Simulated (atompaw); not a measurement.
Logarithmic derivatives: uranium, PAW (atompaw)

| Quantity | Value |
| --- | --- |
| Element | uranium |
| Generator | atompaw 4.2.0.5 |
| Type | PAW |
| Functional | PBE |
| Relativity | scalar-relativistic |
| Frozen core | [Rn] |
| Valence charge | 6 |
| Reference configuration | 5f3 6d1 7s2 7p0 |
| Partial waves | 7s (bound): rc 3.00 bohr; 7s channel at 3 Ry: rc 3.00 bohr; 7p (bound, empty): rc 3.00 bohr; 7p channel at 1.4 Ry: rc 3.00 bohr; 6d (bound): rc 3.00 bohr; 6d channel at 0.9 Ry: rc 3.00 bohr; 5f (bound): rc 3.00 bohr; 5f channel at 2.6 Ry: rc 3.00 bohr |
| Local potential | troulliermartins scheme with l = 4 at -0.5 Ry, radius 2.75 bohr |
| Core correction | smooth core density matched at 2.50 bohr |
| Augmentation charge | gaussian compensation charge, radius 3.00 bohr; PAW radius 3.00 bohr; waves and projectors: custom polynom vanderbiltortho |

The phase is arctan(r·u′/u) with u = r·R(r), unwrapped; energies in Ry, scanned from -2 to 5 Ry. A pole is an energy at which the radial function vanishes at the test radius. The pseudo phase is shifted by a multiple of π to meet the all-electron one at the reference energy, and phase errors are pseudo minus all-electron; the curves can meet again beyond the range given. Levels narrower than the energy grid can be missing from the lists of poles.

Problem. For each channel, where are the poles, and over which energies does the pseudopotential scatter like the atom?

Solution.

| channel | radius (bohr) | reference energy (Ry) | poles, all-electron | poles, pseudo | unbroken range about the reference energy with phases within 0.05 rad | phase error 1 Ry above the reference energy (rad) |
| --- | --- | --- | --- | --- | --- | --- |
| s | 3.01 | -0.31 | 2.53 | 2.52 | below 4.8 | -0.004 |
| p | 3.01 | -0.08 | -1.46, 4.33 | -1.47, 4.22 | above -1.7 | -0.000 |
| d | 3.01 | -0.17 | 0.89 | 0.89 | below 3.4 | +0.000 |
| f | 3.01 | -0.25 | -0.12, 3.97 | -0.12, 4.16 | below 1.2 | +0.027 |

Note: ghost states, extra bound levels that the all-electron valence spectrum of the same l lacks: s at -84.2 eV, p at -23.5 eV. A true bound ghost makes a file unfit for plane-wave use.

Phases in the s channel:

```
E (Ry)  all-electron  pseudo
 -2.00         1.305   1.297
 -1.52         1.244   1.240
 -1.04         1.141   1.139
 -0.56         0.915   0.914
 -0.08         0.221   0.220
  0.40        -0.864  -0.870
  0.88        -1.265  -1.268
  1.36        -1.418  -1.420
  1.84        -1.499  -1.500
  2.32        -1.552  -1.552
  2.80        -1.593  -1.593
  3.28        -1.629  -1.629
  3.76        -1.666  -1.668
  4.24        -1.709  -1.717
  4.72        -1.768  -1.802
```

The phases are scanned on a grid, which can step over a narrow ghost, so a range of agreement may be shorter than given.

Cost: the atompaw run behind this took 15 s (wall time) on one thread (processor not recorded).
